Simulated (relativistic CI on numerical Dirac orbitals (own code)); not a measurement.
## Slater and spin-orbit integrals, Fl⁶⁵⁺

Computed by Dirac-Coulomb-Breit CI, KLI orbitals optimised for each configuration, model QED (radiative potential, 1s self-energy scaled to tabulated hydrogen-like ionisation energies up to Z = 110 and extrapolated), unscaled Slater integrals (own radial code, finite nucleus).

Slater integrals F^k, G^k are unscaled and averaged over j, outside the closed core [Ar] 3d10; ζ comes from projecting the Hamiltonian with its Breit term on Σ l·s of the shell.

- 4s2 4p6 4d10 4f3: F^2(4f,4f) = 491790, F^4(4f,4f) = 323710, F^6(4f,4f) = 237790, ζ(4f) = 114240 cm⁻¹; <r>(4f) = 0.2181, <r^2>(4f) = 0.05376 (bohr units).
- 4s2 4p6 4d9 4f4: ζ(4d) = 509350, F^2(4f,4f) = 491220, F^4(4f,4f) = 323300, F^6(4f,4f) = 237490, F^2(4d,4f) = 422150, F^4(4d,4f) = 273090, G^1(4d,4f) = 408850, G^3(4d,4f) = 288520, G^5(4d,4f) = 213990, ζ(4f) = 113670 cm⁻¹; <r>(4d) = 0.2378, <r^2>(4d) = 0.0649, <r>(4f) = 0.2183, <r^2>(4f) = 0.05387 (bohr units).
- 4s2 4p6 4d10 4f2 5s: F^2(4f,4f) = 494030, F^4(4f,4f) = 325260, F^6(4f,4f) = 238960, ζ(4f) = 115490, G^3(4f,5s) = 68646 cm⁻¹; <r>(4f) = 0.2172, <r^2>(4f) = 0.05333, <r>(5s) = 0.3741, <r^2>(5s) = 0.1569 (bohr units).

Averages of the first 10 configurations, taken without configuration mixing, which lowers the lowest level and can move excited configurations by several eV; other configurations of the list can lie among them:

```
        Configuration  Parity  States  Average energy above the lowest level (eV)
     4s2 4p6 4d10 4f3     odd     364                                        97.3
      4s2 4p6 4d9 4f4    even   10010                                       618.3
  4s2 4p6 4d10 4f2 5s    even     182                                       852.5
     4s2 4p5 4d10 4f4     odd    6006                                      1406.2
  4s2 4p6 4d10 4f 5s2     odd      14                                      1628.1
  4s2 4p6 4d10 4f2 5p     odd     546                                      1231.2
   4s2 4p6 4d9 4f3 5s     odd    7280                                      1367.9
      4s 4p6 4d10 4f4    even    2002                                      2284.9
4s2 4p6 4d10 4f 5s 5p    even     168                                      2001.8
  4s2 4p6 4d10 4f2 5d    even     910                                      1576.7
```

The run behind this took 2.3 s of wall time on one thread (processor not recorded).
